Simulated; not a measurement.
Cartesian coordinates in Å:
```
O -0.6357 2.5412 -1.2696
S 0.1607 2.5543 -0.0632
O -0.5643 2.3089 1.1638
O 1.1771 3.5776 0.0074
C 1.1901 1.0141 -0.2321
F 1.9231 0.8273 0.8861
F 2.0598 1.1635 -1.2575
C 0.4651 -0.3291 -0.5325
F 1.4134 -1.3048 -0.5168
F -0.0518 -0.2992 -1.7657
C -0.6577 -0.7830 0.4434
F -1.7818 -0.1173 0.1824
F -0.2940 -0.5871 1.7161
C -1.0071 -2.2990 0.3257
F -1.2211 -2.6606 -0.9356
F -2.1238 -2.5353 1.0168
F -0.0519 -3.0716 0.8314
```

Charge -1, multiplicity 1.

Problem. List the PBE/def2-TZVPPD orbital energies in eV. (Estimate.)

Solution. The calculation gave: Occupied: -2396.02, -658.94, -658.91, -658.89, -658.27, -658.20, -658.04, -657.99, -657.31, -657.29, -505.39, -505.37, -505.37, -273.37, -271.55, -271.14, -270.20, -208.10, -154.26, -154.21, -154.21, -31.22, -29.73, -29.32, -28.78, -28.68, -28.45, -28.02, -27.63, -26.88, -23.93, -20.35, -20.34, -17.31, -16.04, -14.54, -13.50, -12.75, -12.73, -12.63, -11.92, -11.72, -11.22, -11.11, -10.66, -10.32, -9.20, -9.18, -8.96, -8.66, -8.49, -8.34, -8.07, -7.92, -7.72, -7.56, -7.41, -7.27, -7.16, -6.98, -6.86, -6.80, -6.59, -6.50, -6.27, -6.22, -5.03, -3.96, -3.96, -3.17, -3.14, -2.84, -1.75. Lowest empty: 2.43, 2.67, 2.73, 3.35, 3.62, 3.70, 3.75, 3.83.
